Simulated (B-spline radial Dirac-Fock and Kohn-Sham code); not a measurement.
**Cross section and asymmetry of the 5s subshell of At⁵⁺**

System: the At⁵⁺ ion in the configuration 1s2 2s2 2p6 3s2 3p6 3d10 4s2 4p6 4d10 4f14 5s2 5p6 5d10 6s2. The computed 5s threshold is 263.7 eV; without correlation, outer thresholds are uncertain by 1 to 2 eV.

Input of the calculation (task.json; shells as n, l, electrons):

```json
{"items": [{
  "Z": 85,
  "q": 5,
  "cfg": [[1, 0, 2], [2, 0, 2], [2, 1, 6], [3, 0, 2], [3, 1, 6], [3, 2, 10], [4, 0, 2], [4, 1, 6], [4, 2, 10], [4, 3, 14], [5, 0, 2], [5, 1, 6], [5, 2, 10], [6, 0, 2]],
  "A": 210,
  "rrms": 5.5391,
  "do": ["binding", "quiet", "photo", "scan"],
  "hv": [21.22, 74.5, 80, 200, 227.0, 1350.0, 1780.0, 4370.0, 6000, 12000, 15000, 17479.3, 35400.0, 80000, 90800.0, 105000.0]
}]}
```

Launch: `python xray_run.py task.json out`

Level of theory: a relativistic central-field model (Hartree-Slater potential of the initial state, Latter tail, multipole expansion of the photon field, Dirac-Fock thresholds); a radial B-spline solver. Interchannel coupling and autoionising resonances are not included, so magnitudes near threshold are approximate.

```tsv
kinetic energy (eV)	σ (Mb)	β
1.5	0.0581	0.92
2.3	0.0580	0.92
3.7	0.0579	0.93
5.7	0.0576	0.95
9.0	0.0571	0.97
14.0	0.0564	0.99
21.9	0.0564	1.05
34.2	0.0553	1.12
53.5	0.0534	1.20
83.7	0.0503	1.30
130.9	0.0453	1.41
204.6	0.0385	1.51
319.9	0.0305	1.61
```

The cross section shows no minimum in this range. It is largest at the lowest energy, 0.0581 Mb. β ranges from 0.92 (at 1.5 eV) to 1.65.
